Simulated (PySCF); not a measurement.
Compound: C6H8GeO.
Z-matrix (Å and degrees, PBE0-D3(BJ)/def2-SVP geometry), rows numbered from 1:
```
C 
C   1  1.5074
O   2  1.2102  1  121.29
C   2  1.5037  1  118.05  3   179.98
C   4  1.3529  2  120.00  1   178.21
Ge  5  1.9436  4  107.92  2  -179.62
C   6  1.9439  5   89.46  4    -0.30
C   7  1.3466  6  107.48  5     0.23
H   1  1.0966  2  109.09  3     1.67
H   1  1.1017  2  110.52  3  -118.84
H   1  1.1015  2  110.91  3   122.60
H   5  1.0920  4  120.23  2    -0.17
H   6  1.5380  5  113.51  4   116.27
H   6  1.5378  5  114.10  4  -117.20
H   7  1.0914  6  129.85  5  -179.61
H   8  1.0947  4  119.75  2    -0.42
```

All values: PBE0/pcSseg-1 and B3LYP/def2-SVPD (PySCF, non-relativistic), on one gas-phase PBE0-D3(BJ)/def2-SVP geometry that isn't relaxed in the solvent. The solvent is an IEF-PCM continuum (van der Waals radii × 1.2). Only the electrostatic response of the medium enters. Spin–orbit coupling is left out although an atom past zinc is present.

Gas phase at PBE0/pcSseg-1: HOMO -7.09 eV, LUMO -2.21 eV, dipole 2.82 D.

Q: What does the continuum do to the energy, the frontier levels and the dipole at PBE0/pcSseg-1 in acetone and methanol?

A: 
```json
{"solvent": "acetone", "ε": "20.49", "E(solvent) − E(gas) (kcal/mol)": "-5.21", "polarisation term (kcal/mol)": "-6.17", "distortion of the solute (kcal/mol)": "0.96", "HOMO (eV)": "-7.03", "LUMO (eV)": "-2.18", "dipole (D)": "3.77"}
{"solvent": "methanol", "ε": "32.61", "E(solvent) − E(gas) (kcal/mol)": "-5.38", "polarisation term (kcal/mol)": "-6.40", "distortion of the solute (kcal/mol)": "1.02", "HOMO (eV)": "-7.03", "LUMO (eV)": "-2.18", "dipole (D)": "3.80"}
```

The first energy column is the sum of the next two and covers electrostatics alone. From acetone to methanol the lowering changes by a factor 1.03, Onsager's factor (ε − 1)/(2ε + 1) by 1.03 and ε itself by 1.6.

Q: Which radius a makes the point-dipole formula ΔE = −[(ε − 1)/(2ε + 1)]·μ²/a³ give the value in methanol, with the gas-phase dipole?

A: μ = 1.109 au and |ΔE| = 0.00857 Eh give a = 2.16 Å; the farthest nucleus lies 3.73 Å from the centroid of the nuclei, so such a sphere wouldn't even hold the nuclei. The formula assumes a rigid point dipole at the centre of a sphere.

Q: Which IAO charges (PBE0/pcSseg-1) respond most in acetone (means over atoms taken as equivalent)?

A: 
| atoms | environment | gas (e) | solvent (e) | change |
| --- | --- | --- | --- | --- |
| O3 | ketone oxygen | -0.414 | -0.461 | -0.047 |
| H16 | vinylic hydrogen | +0.146 | +0.160 | +0.014 |
| C2 | ketone carbonyl carbon | +0.379 | +0.391 | +0.012 |
| H15 | vinylic hydrogen | +0.160 | +0.169 | +0.009 |
| H9/H10/H11 | methyl hydrogen | +0.162 | +0.170 | +0.008 |
| C7 | alkene CH carbon | -0.395 | -0.401 | -0.006 |

Q: Which Mayer bond orders change most in acetone?

A: 
| bond | length (Å) | gas | solvent | change |
| --- | --- | --- | --- | --- |
| C2–O3 | 1.210 | 2.018 | 1.977 | -0.041 |
| C1–C2 | 1.507 | 1.046 | 1.065 | +0.019 |
| C4–C5 | 1.353 | 1.728 | 1.712 | -0.016 |
| C2–C4 | 1.504 | 0.910 | 0.919 | +0.009 |
| C5–Ge6 | 1.944 | 0.873 | 0.865 | -0.008 |
| C7–C8 | 1.347 | 1.787 | 1.779 | -0.008 |
| C1–H10 | 1.102 | 0.935 | 0.927 | -0.008 |
| C1–H11 | 1.101 | 0.937 | 0.929 | -0.008 |

Q: How do the nuclear quadrupole coupling constants eQVzz/h respond in acetone?

A: 
```tsv
nucleus	Q (barn)	gas (MHz)	solvent (MHz)	η gas	η solvent
17O at O3	-0.0256	11.94	11.53	0.44	0.36
73Ge at Ge6	-0.196	-26.45	-28.58	0.32	0.26
```

Gas phase at B3LYP/def2-SVPD: HOMO -6.88 eV, LUMO -2.45 eV, dipole 2.91 D.

Q: What does the continuum do to the energy, the frontier levels and the dipole at B3LYP/def2-SVPD in acetone?

A: 
```csv
solvent,ε,E(solvent) − E(gas) (kcal/mol),polarisation term (kcal/mol),distortion of the solute (kcal/mol),HOMO (eV),LUMO (eV),dipole (D)
acetone,20.49,-5.27,-6.40,1.13,-6.78,-2.39,4.00
```

Q: How does the static polarisability (B3LYP/def2-SVPD, frozen core, with the continuum's full static response) change?

A: 
```tsv
medium	isotropic (au)	principal values (au)	⟨r²⟩ of the electrons (bohr²)
gas	103.0	70.7, 101.2, 137.1	1603.3
acetone	141.3	98.5, 142.3, 183.2	1603.3
```

The isotropic value in acetone is 1.37 times the gas-phase one; no cavity-field correction is applied. ⟨r²⟩ is taken about the centre of nuclear charge.

Wall-clock times with 16 atoms in the input: PBE0/pcSseg-1 NMR shielding (3 runs), 27 to 39 s each; TDDFT B3LYP/def2-SVPD (2 runs), 44 s to 4.3 min each. They ran on one thread of Arm Neoverse V2. Each time covers all that its run computed. The hosts were shared, so the times are rough.
